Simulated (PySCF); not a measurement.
# Ionisation energy of Hs⁹²⁺ by level of theory

Hs⁹²⁺ [Ne] 3s2 3p4 [3p1/2^2 3p3/2^2, M_J = 2] → Hs⁹³⁺ [Ne] 3s2 3p3 [3p1/2^2 3p3/2^1, M_J = 3/2], as a difference of total energies. Calculation: PySCF 2.14, in an even-tempered Gaussian basis (17 s from 44 bohr⁻², ratio 2.4; 15 p from 57 bohr⁻², ratio 2.4; 4 d from 190 bohr⁻², ratio 2.6; 4 f from 280 bohr⁻², ratio 2.6); the two-component X2C-1e Hamiltonian. Correlated levels: 1s2 frozen; the 44 highest virtual spinors dropped. "Screened" scales the spin-orbit matrix elements by Boettger's factors to mimic the two-electron term; Breit and QED terms are absent.

| method | ionisation energy (eV) |
| --- | --- |
| GHF (spin-free) | 15198.1 |
| GMP2 (spin-free) | 15199.8 |
| GHF (screened spin-orbit) | 14634.3 |
| GMP2 (screened spin-orbit) | 14635.3 |

Breit and QED terms and the two-electron picture change are absent.

The spin-free rows relax to the high-spin LS determinant and lack the spin-orbit shift.

The labels give the starting determinants; with spin-orbit coupling the two ends relaxed to ⟨J²⟩ = 6.00, ⟨L²⟩ = 3.54, ⟨S²⟩ = 1.57 and ⟨J²⟩ = 3.75, ⟨L²⟩ = 2.81, ⟨S²⟩ = 1.59.

For comparison: 14600 ± 400 eV (theoretical estimate listed by NIST; NIST Atomic Spectra Database, ionization energies).
